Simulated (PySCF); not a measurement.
# Structure from NMR data

Molecular formula: C$_{4}$H$_{10}$OSi$_{2}$. Simulated spectra:

1H NMR (600 MHz, computed): δ 6.10 (m, 1H), 5.82 (m, 1H), 5.02 (m, 1H), 4.98 (m, 1H), 4.89 (m, 1H), 4.42 (m, 1H), 2.53 (m, 1H), 2.10 (m, 1H), 1.68 (m, 1H), 1.15 (br s, 1H).

13C{1H} NMR (computed): δ 153.9 (CH), 113.1 (CH2), 33.0 (CH2), 28.7 (CH).

Relativity neglected, a single conformation, no solvent model. GFN2-xTB structure; PBE0/pcSseg-1 with gauge-including orbitals; PySCF 2.14.

Chemical shifts δ = σref − σ; TMS for 1H (σref 31.72) and 13C (σref 186.93), all at this level.

Which candidate is it?
A. O=CC/C=C\[SiH2][SiH3]
B. [SiH3][SiH2]O[C@]12C[C@H]1C2
C. C=C[C@@H]1C[Si@@H](O)[SiH2]1
D. CC#C[SiH2]O[SiH2]C
E. C#C[Si@@H](C)O[SiH2]C
F. C=C[SiH2]C(=C)O[SiH3]

## Answers

C. 

The formula gives 2 degrees of unsaturation (1 ring in the answer). 4 carbon signals for 4 carbons: no two carbons are equivalent. Carbon types of the structure: 2 × CH, 2 × CH2, leaving 4 H on heteroatoms. δC 153.9: alkene CH; as expected for a trigonal carbon in a double bond. δC 113.1: terminal =CH2 carbon; as expected for a trigonal carbon in a double bond. δH 6.10: hydrogen on an alkene CH; attached to an sp2 carbon and in the plane of the double bond. δH 2.53: hydrogen on an allylic sp3 CH bonded to Si; allylic position. δH 1.15: hydrogen on an oxygen bonded to Si; labile proton, position sensitive to the medium.

The others: CC#C[SiH2]O[SiH2]C would give 4 signals for carbon-bound and other non-exchanging H, not 9; O=CC/C=C\[SiH2][SiH3] would give 6 signals for carbon-bound and other non-exchanging H, not 9; C#C[Si@@H](C)O[SiH2]C would give 6 signals for carbon-bound and other non-exchanging H, not 9; [SiH3][SiH2]O[C@]12C[C@H]1C2 would give 3 carbon signals, not 4; C=C[SiH2]C(=C)O[SiH3] would give 7 signals for carbon-bound and other non-exchanging H, not 9.

Exchangeable OH/NH protons stand at their gas-phase positions; hydrogen bonding in a real sample shifts them, mostly to higher δ. Shifts are as computed. Against solution values, carbons near 30 ppm lie about +3 ppm off and those near 130 ppm about +5 ppm. Of 1211 compounds with measured shifts, 218 miss one by over three times the rms of a fit or turn the order of signals round; such compounds aren't used in these exercises. No couplings were computed; multiplicities are counted from neighbouring protons, with m where these are inequivalent, close in shift, in a saturated or five-membered ring or joined by F or P, and br s for small geminal =CH2 splittings.

Timing: 6 timed runs behind this (PBE0/pcSseg-1 NMR shielding; inputs of 17 atoms) took 25 s to 1.8 min of wall time each (median 42 s), on one thread of various Arm Neoverse and Intel Xeon processors (where recorded). Some hosts were shared with other jobs.
